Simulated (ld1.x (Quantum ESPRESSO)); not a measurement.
## gadolinium PAW: all-electron and pseudo phase curves

ld1.x (Quantum ESPRESSO) 7.5 input, shortened:

```
&input
   title='Gd', zed=64., rel=1, dft='PBESOL', iswitch=3,
   config='[Xe] 4f7 5d1 6s1 6p1'
 /
 &inputp
   pseudotype=3, lpaw=.true., tm=.true., lloc=-1, rcloc=0.90,
   nlcc=.false.,
   which_augfun='BESSEL', rmatch_augfun=1.25
 /
8
5S  1  0   2.00   0.00  1.70  2.15  0.0
6S  2  0   1.00   0.00  1.70  2.15  0.0
5P  2  1   6.00   0.00  2.05  2.20  0.0
6P  3  1   1.00   0.00  2.05  2.20  0.0
5D  3  2   1.00   0.00  1.90  2.50  0.0
5D  3  2   0.00   1.20  1.90  2.50  0.0
4F  4  3   7.00   0.00  1.10  1.20  0.0
4F  4  3   0.00  -0.35  1.10  1.20  0.0
 &test
   configts(1)='4f7 5s2 5p6 5d1 6s1 6p1'
 /
```

The phase is arctan(r·u′/u) with u = r·R(r), unwrapped; energies in Ry, scanned from -6 to 5 Ry. A pole is an energy at which the radial function vanishes at the test radius. The pseudo phase is shifted by a multiple of π to meet the all-electron one at the reference energy, and phase errors are pseudo minus all-electron; the curves can meet again beyond the range given. Levels narrower than the energy grid can be missing from the lists of poles.

```
channel  radius (bohr)  reference energy (Ry)  poles, all-electron  poles, pseudo  unbroken range about the reference energy with phases within 0.05 rad  phase error 1 Ry above the reference energy (rad)
      s           2.71                  -0.36          -3.66, 3.31    -3.66, 3.51                                                        the whole range                                             +0.007
      p           2.71                  -0.14          -1.85, 4.85          -1.85                                                              below 1.1                                             +0.019
      d           2.71                  -0.26                 0.73           0.73                                                              below 3.4                                             +0.000
      f           2.71                  -0.74          -0.70, 3.86    -0.70, 3.85                                                        the whole range                                             -0.000
```

Note: ghost state, extra bound levels that the all-electron valence spectrum of the same l lacks: d at -2.52 eV (s, p not tested). A true bound ghost makes a file unfit for plane-wave use. Its overlap operator is not positive definite in a basis up to 400 Ry (lowest eigenvalue s -0.03, p -0.18), so the file is unfit for use: the generalised eigenproblem breaks down once the basis is large enough, and its test numbers describe a broken file.

Phases in the f channel:

| E (Ry) | all-electron | pseudo |
| --- | --- | --- |
| -6.00 | 1.427 | 1.427 |
| -5.48 | 1.421 | 1.421 |
| -4.96 | 1.415 | 1.415 |
| -4.44 | 1.407 | 1.407 |
| -3.92 | 1.397 | 1.397 |
| -3.40 | 1.387 | 1.387 |
| -2.88 | 1.373 | 1.373 |
| -2.36 | 1.356 | 1.356 |
| -1.84 | 1.333 | 1.333 |
| -1.32 | 1.294 | 1.294 |
| -0.80 | 0.857 | 0.857 |
| -0.28 | -1.861 | -1.861 |
| 0.24 | -1.959 | -1.959 |
| 0.76 | -2.122 | -2.122 |
| 1.28 | -2.549 | -2.550 |
| 1.80 | -3.653 | -3.657 |
| 2.32 | -4.313 | -4.315 |
| 2.84 | -4.536 | -4.537 |
| 3.36 | -4.644 | -4.645 |
| 3.88 | -4.714 | -4.715 |
| 4.40 | -4.771 | -4.772 |
| 4.92 | -4.828 | -4.830 |

Run time: the calculation behind this took 9.9 s of wall time on one thread (processor not recorded).
